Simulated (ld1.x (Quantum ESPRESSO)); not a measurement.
# Building the ultrasoft potential for Ca (PBE, scalar-relativistic).

| Property | Result |
| --- | --- |
| Element | Ca (Z = 20) |
| Generator | ld1.x (Quantum ESPRESSO) 7.5 |
| Type | ultrasoft |
| Functional | PBE |
| Relativity | scalar-relativistic |
| Frozen core | [Ar] |
| Valence charge | 2 |
| Reference configuration | 3d0 4s1.5 4p0.5 |
| Partial waves | 4s (bound): rcut 1.15, rcutus 1.30 bohr; 4s channel at 1.25 Ry: rcut 1.15, rcutus 1.30 bohr; 4p (bound): rcut 4.50, rcutus 4.75 bohr; 4p channel at 0.2 Ry: rcut 4.50, rcutus 4.75 bohr; 3d (bound, empty): rcut 2.60, rcutus 2.85 bohr; 3d channel at 0.75 Ry: rcut 2.60, rcutus 2.85 bohr; 4f channel at 0.2 Ry: rc 4.80 bohr |
| Local potential | the f channel |
| Core correction | a·sin(br)/r model core inside 1.20 bohr |
| Augmentation charge | built from norm-conserving waves at rcut, not smoothed further |

All-electron outer shells of the reference configuration (PBE, scalar-relativistic, ld1.x):

```csv
shell,level (eV),outermost node (bohr),outermost maximum (bohr)
3s,-47.79,0.45,0.99
3p,-28.70,0.42,1.04
4s,-4.11,1.43,3.38
3d,-2.50,–,1.27
4p,-1.69,1.62,4.34
```

(1) Does the generator finish with these settings?

Answers

(1) No. ld1.x (Quantum ESPRESSO) 7.5 stopped with "run_pseudo: Errors in PS-KS equation": the pseudo-atom solver did not find the valence states with the expected number of nodes, which is the usual sign of a ghost state. The 4s radius of 1.15 bohr lies inside the outermost node of the all-electron wave at 1.43 bohr. Before that it printed "Warning: n=1, l=0 expected 0 nodes, found 1".

Time and hardware: the calculation behind this lasted 0.71 s of wall time on one thread (processor not recorded).
